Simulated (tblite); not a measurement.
C6H10O2 (charge +1 and doublet state).
Atom-mapped SMILES: `[CH3:1][CH2:2][CH2:3][O:4][CH2:5][CH+:6][C:7]=[O:8]` (hydrogens: H9, H10, H11 on C1; H12, H13 on C2; H14, H15 on C3; H16, H17 on C5; H18 on C6)

Geometry (GFN2-xTB, Å), atoms numbered from 1 in this order:
```xyz
18
C6H10O2 angstrom
C     -2.8358   -0.7592   -0.2984
C     -1.4434   -0.2164   -0.5107
C     -0.3794   -1.0364    0.2569
O      0.9124   -0.5598    0.0040
C      1.3594    0.4946    0.7765
C      2.7023    0.9392    0.3301
C      3.5212    1.7447    0.9783
O      4.2541    2.4425    1.5035
H     -2.9461   -1.7538   -0.7285
H     -3.0908   -0.8036    0.7574
H     -3.5570   -0.1205   -0.8094
H     -1.1921   -0.2050   -1.5724
H     -1.3744    0.8130   -0.1337
H     -0.3892   -2.0597   -0.1310
H     -0.6077   -1.0430    1.3293
H      0.6467    1.3471    0.6879
H      1.3644    0.2407    1.8540
H      3.0468    0.5420   -0.6189
```

Computed values, GFN2-xTB/tblite, gas phase, harmonic and unscaled. Against measured fundamentals such values can be off by several per cent, at times by over 20. One conformer, not necessarily the lowest. Open shells enter through the occupations alone, without spin polarisation, and single modes of such species can be off by tens of per cent.

Harmonic wavenumbers (cm⁻¹): 45.3, 61.3, 73.7, 109.5, 145.4, 229.7, 275.1, 309.3, 327.3, 444.0, 503.3, 559.3, 579.4, 785.3, 831.8, 881.4, 904.4, 993.9, 998.7, 1029.0, 1080.8, 1083.2, 1103.5, 1118.6, 1134.6, 1193.3, 1219.7, 1258.0, 1265.6, 1278.0, 1333.0, 1383.3, 1391.9, 1404.6, 1423.6, 1444.0, 1457.6, 2273.5, 2680.2, 2794.3, 2891.0, 2924.4, 2955.0, 2996.0, 3003.0, 3020.6, 3025.4, 3053.4.

A = 9040, B = 623.2, C = 607.5 MHz; mass 114.068 u (most abundant isotopes); point group C1, symmetry number 1; spin multiplicity 2.

Problem. Zero-point energy?

Solution. ½Σν̃ = 31639 cm⁻¹ = 378.48 kJ/mol.

Problem. What is S at 200 K and 1 bar for an ideal gas of classical rigid rotors and harmonic oscillators?

Solution. Translation 159.63, rotation 116.07, vibration 85.22, spin (R ln 2) 5.76: S = 366.7 J/(mol K).

Problem. And Cp and H(200 K) − H(0)?

Solution. Cp = 113.99 J/(mol K), of which vibrations give 80.73 (their classical limit is 48 R = 399.1); H(200 K) − H(0) = 15.50 kJ/mol without the zero-point energy, 8.84 from vibrations.

Problem. Blend soft modes into free rotors: weight 1/[1 + (100 cm⁻¹/ν̃)⁴] for the oscillator and the rest for a rotor with moment μB/(μ + B), μ = h/(8π²ν), B = 10⁻⁴⁴ kg m². What vibrational entropy results?

Solution. 77.12 J/(mol K) in place of 85.22, which changes −T·S at 200 K by +1.62 kJ/mol.

Problem. How do the functions run with temperature in this model?

Solution. 
```
 T (K)  S (J/(mol K))  Cp (J/(mol K))  H − H(0) (kJ/mol)  G − H(0) (kJ/mol)  ln q(vib)
   150          336.4            97.6              10.21             -40.25       3.57
   250          394.0           131.5              21.63             -76.87       6.23
298.15          418.7           149.6              28.39             -96.44       7.45
   400          468.0           187.8              45.59            -141.62       9.96
   600          556.5           249.2              89.65            -244.25      14.71
   900          669.9           309.1             174.13            -428.74      21.43
```

q(vib) and H(0) count from the zero-point level.

Problem. Which modes carry the vibrational entropy at 200 K?

Solution. 45.3 cm⁻¹: 17.67; 61.3 cm⁻¹: 15.19; 73.7 cm⁻¹: 13.69; 109.5 cm⁻¹: 10.51; 145.4 cm⁻¹: 8.31; 229.7 cm⁻¹: 5.02 J/(mol K); the other 42 give 14.83 together.

Problem. What must be added to the electronic energy to get the Gibbs energy at 200 K and 1 bar?

Solution. ZPE + [H(200 K) − H(0)] − T·S = 378.48 + 15.50 − 73.34 = 320.64 kJ/mol.

Hindered rotation and anharmonicity are outside this model. Other conformers, if any are populated, would add a mixing term that is left out. The structure is chiral; the term R ln 2 for an equal mix with its mirror image is left out.

The run took 0.58 s on one thread, Arm Neoverse V1 (aarch64), shared host with 32 logical CPUs at a one-minute load of 9.1. This covers the Hessian and the dipole derivatives.
